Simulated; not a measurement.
CH₅Ge₂N, SMILES [CH]1=[N][GeH2][GeH2]1.

Coordinates come from a B3LYP-D3(BJ)/def2-SVP optimisation. This is a generated structure with no PubChem entry under its InChIKey; it may be hypothetical.

Two levels are set side by side: PBE/def2-SVPD and CAM-B3LYP/def2-SVPD. Energy differences of separate SCF runs at the same geometry; the states with an electron removed or added have multiplicity 2 and 2. Differences are taken from unrounded values.

| quantity | CAM-B3LYP |
|---|---|
| vertical ionisation energy (eV) | 8.54 |
| vertical singlet–triplet gap (eV) | 3.13 |

Q: What does PBE give, and how far is it from CAM-B3LYP? (An estimate is asked for; the answer gives what the named calculation found.)

A: 
| quantity | PBE | PBE minus CAM-B3LYP |
|---|---|---|
| vertical ionisation energy (eV) | 8.41 | -0.13 |
| vertical singlet–triplet gap (eV) | 3.07 | -0.06 |

Here PBE gives about what the other level gives.
